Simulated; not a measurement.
The numbers below are computed, except where a source is named.
The iridium ion Ir24+, 53 electrons, occupied as [Kr] 4d10 4f7 (the NIST ground configuration). Code: a radial shooting solver on a logarithmic mesh with Libxc functionals. Model: Dirac Kohn-Sham, HCTH/407, spin-unpolarised, spherical densities, finite nucleus; open shells are shared between the two j in proportion to 2j + 1; Fermi nuclear charge, rms radius 5.4032 fm.

Radial electron density D(r) = 4 pi r^2 rho(r):

```
   r/bohr * D(r) (the largest magnitude, 142, reaches the edge; | marks zero)
 0.001745 |       *
 0.001967 |         *
 0.002218 |          *
 0.002521 |            *
 0.002842 |              *
  0.00323 |                 *
 0.003642 |                    *
 0.004107 |                      *
 0.004668 |                         *
 0.005263 |                            *
 0.005934 |                               *
 0.006744 |                                  *
 0.007604 |                                     *
 0.008573 |                                       *
 0.009744 |                                         *
  0.01099 |                                          *
  0.01239 |                                          *
  0.01408 |                                         *
  0.01587 |                                        *
   0.0179 |                                       *
  0.02034 |                                     *
  0.02293 |                                     *
  0.02586 |                                     *
  0.02939 |                                       *
  0.03314 |                                          *
  0.03766 |                                              *
  0.04246 |                                                  *
  0.04788 |                                                     *
  0.05441 |                                                      *
  0.06135 |                                                     *
  0.06917 |                                                  *
  0.07862 |                                              *
  0.08864 |                                           *
  0.09995 |                                          *
   0.1136 |                                            *
   0.1281 |                                                *
   0.1444 |                                                  *
   0.1641 |                                                *
   0.1851 |                                           *
   0.2086 |                                   *
   0.2371 |                            *
   0.2674 |                        *
   0.3015 |                        *
   0.3426 |                           *
   0.3863 |                            *
   0.4391 |                          *
    0.495 |                     *
   0.5582 |               *
   0.6344 |        *
   0.7153 |    *
   0.8064 | *
   0.9166 |*
    1.033 *
    1.165 *
    1.324 *
    1.493 *
```

D(r) has 4 maxima, at r = 0.0119, 0.0540, 0.148, 0.386 bohr, and minima at 0.0231, 0.0960, 0.281 bohr, inside which lie 2.02, 11.08, 29.83 electrons.

Time and hardware: the calculation behind this took 0.15 s on one thread (processor not recorded).
